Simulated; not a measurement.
Calculated with an electronic-structure code (gas phase, PBE0-D4/def2-TZVP geometries, no zero-point term in ΔE). CCSD(T)/CBS is the MP2 limit (def2-TZVPP, def2-QZVPP) plus CCSD(T) − MP2 in def2-TZVPP, frozen cores. DFT in def2-TZVPP. Elements past krypton have def2 core potentials. For Ga, Sb outer-core shells are correlated without core-valence functions, which leaves a few kJ/mol of doubt a bond. Scalar relativity is left out up to krypton. One conformer a species, not always the lowest.

`C=C[CH2][GaH2]` + `[OH][SbH2]` → `[GaH2][O][SbH2]` + propene  (ligand exchange at a Ga–C bond)

| species | B2PLYP energy (Eh) |
| --- | --- |
| `C=C[CH2][GaH2]` | -2042.90354 |
| `[OH][SbH2]` | -317.04674 |
| `[GaH2][O][SbH2]` | -2242.15075 |
| `C=CC` | -117.83486 |

(1) Work out ΔE.

Largest T1 diagnostic among the species: 0.016.

Answers

(1) ΔE = (-2242.15075) + (-117.83486) − (-2042.90354) − (-317.04674) = -0.03533 Eh = -92.8 kJ/mol. CCSD(T)/CBS gives -79.8 kJ/mol.

In def2-TZVPP, CCSD(T) changes the Hartree–Fock value by +35.0 kJ/mol (the triples alone add +5.0 kJ/mol) and MP2 changes it by +39.8 kJ/mol. The D4 term adds +3.1 kJ/mol with B3LYP and +1.5 kJ/mol with PBE0; it sums over pairs of atoms, weighted by their polarisabilities, and B3LYP, whose exchange is more repulsive, gets the larger term.

B3LYP here is the variant with VWN-RPA as its local correlation; programs differ in this.

Wall times of runs on species here (5 to 11 atoms): PBE0-D4/def2-TZVPP single point (4 runs), 1.1 to 3.8 s each; PBE0-D4/def2-TZVP vibrational analysis (4 runs), 27 s to 2.1 min each. They ran on 2 to 4 threads of various Arm Neoverse and Intel Xeon processors (where recorded). Some hosts were shared, so the times are rough. The program was a development build.
